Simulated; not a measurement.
Question: The mean radii <r> (bohr) of the occupied orbitals of an atom or ion are listed with their occupations. Method: Dirac Kohn-Sham, PBE, spin-unpolarised, spherical densities, finite nucleus; Fermi nuclear charge, rms radius of each element as measured or else 0.836 A^(1/3) + 0.57 fm; computed with a radial shooting solver on a logarithmic mesh with Libxc functionals.

orbital  occ.      <r>
1s1/2       2  0.01388
2s1/2       2  0.05750
2p1/2       2  0.04661
2p3/2       4  0.05669
3s1/2       2   0.1496
3p1/2       2   0.1406
3p3/2       4   0.1588
3d3/2       4   0.1370
3d5/2       6   0.1424
4s1/2       2   0.3258
4p1/2       2   0.3242
4p3/2       4   0.3605
4d3/2       4   0.3579
4d5/2       6   0.3688
4f5/2       6   0.3597
4f7/2       8   0.3651
5s1/2       2   0.6832
5p1/2       2   0.7118
5p3/2       4   0.7911
5d3/2       4   0.8918
5d5/2       6   0.9203
6s1/2       2    1.512
6p1/2       2    1.691
6p3/2       4    1.920
7s1/2       2    3.770
5f5/2       2    1.540

Name the element and its charge. Open shells, if any, fill j = l - 1/2 first.

Answer: Z = 91, protactinium, charge +1: Pa+ in [Rn] 5f2 7s2. The 1s radius gives Z: for a bare nucleus <r> = (2 gamma + 1)/(2Z) with gamma = sqrt(1 - (Z/c)^2), 0.01371 bohr for Z = 91, and screening makes it slightly larger (0.01388 here). The occupations add up to 90, and the charge is Z minus that.

Timing: the calculation behind this took 0.24 s (wall time) on one thread (processor not recorded).
